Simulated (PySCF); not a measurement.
## Orbital energies and ionisation energy

(H2Al-mu-TeMe)2, C2H10Al2Te2.
Cartesian coordinates in Å at the PBE0-D3(BJ)/def2-SVP level; atoms count from 1:
```xyz
16
C2H10Al2Te2 angstrom
Al    -1.5227    1.5813    0.0343
H     -3.0055    2.0152   -0.3356
H     -0.4136    2.4781    0.7524
Te    -1.6687   -0.6979    1.4842
C      0.3960   -0.6156    2.1475
Al    -1.0687   -1.6573   -0.9703
H      0.2800   -2.4925   -0.7917
H     -2.4225   -2.1592   -1.6339
Te    -0.3558    0.6347   -2.2129
C      1.6520    0.6680   -1.3904
H      0.7604    0.4140    2.0467
H      0.4164   -0.9252    3.1993
H      0.9919   -1.3053    1.5370
H      1.6833    1.3863   -0.5620
H      1.9119   -0.3405   -1.0462
H      2.3312    0.9819   -2.1920
```

Level: PBE0/def2-SVPD (PySCF). Frontier orbitals with their largest atomic shares (Löwdin; up to four atoms above 4 %):

```
orbital  ε (eV)                              main atoms
 HOMO−3   -8.29    Al1 15 %, Al6 15 %, H2 12 %, H8 12 %
 HOMO−2   -7.84  Te9 32 %, Te4 32 %, Al6 11 %, Al1 11 %
 HOMO−1   -7.08    Te4 39 %, Te9 39 %, Al1 5 %, Al6 5 %
   HOMO   -7.06                                       ?
   LUMO   -1.16   Te9 24 %, Te4 24 %, C10 11 %, C5 10 %
 LUMO+1   -0.86   Te4 25 %, Te9 25 %, C5 10 %, C10 10 %
 LUMO+2   -0.69  Te9 24 %, Te4 24 %, Al1 16 %, Al6 16 %
```

Q: What vertical ionisation energy does ΔSCF give, and how far is −ε(HOMO) from it?

A: ΔSCF: 8.59 eV (829 kJ/mol; threshold wavelength 144 nm); ⟨S²⟩ of the doublet left behind is 0.756, against 0.75 for a pure doublet. −ε(HOMO) is 7.06 eV, 1.53 eV below it. In exact Kohn–Sham theory the two would be equal; PBE0 (global hybrid, 25 % exact exchange) falls short of its own ΔSCF value by 18 %.

Q: On which atoms does the HOMO lie?

A: Te4 (tellurium bonded to 2 Al and C) 26 %, Te9 (tellurium bonded to 2 Al and C) 26 %, Al6 (aluminium bonded to 2 Te and 2 H) 12 %, Al1 (aluminium bonded to 2 Te and 2 H) 12 %, so no atom holds as much as 40 %. The HOMO−1 lies 0.02 eV lower.

Q: With α = 168.6 au, estimate the like-pair dispersion coefficient by London's formula C6 = (3/4)α²I.

A: I = 0.3158 Eh, so C6 ≈ 6730 au, a rough estimate.

Q: What kinetic energy would electrons from this vertical process carry with Lyman-α light (10.199 eV)?

A: 10.20 − 8.59 = 1.61 eV.

Q: What total energies stand behind the ΔSCF value?

A: E(N) = -1102.68800 Eh and E(N − 1) = -1102.37223 Eh at the same geometry, 0.31577 Eh apart.

One conformer (not necessarily the lowest) at the PBE0-D3(BJ)/def2-SVP geometry, without solvent, vibrations or thermal averaging. Atoms past krypton carry effective core potentials; spin–orbit coupling is left out.

These values come from a run that also computed excited states and ΔSCF ions. Hardware: one thread, Arm Neoverse N1 (aarch64), shared host with 64 logical CPUs at a one-minute load of 40. Cost: 6.7 min wall (grids of density and orbitals included), 1.2 GiB resident at most.
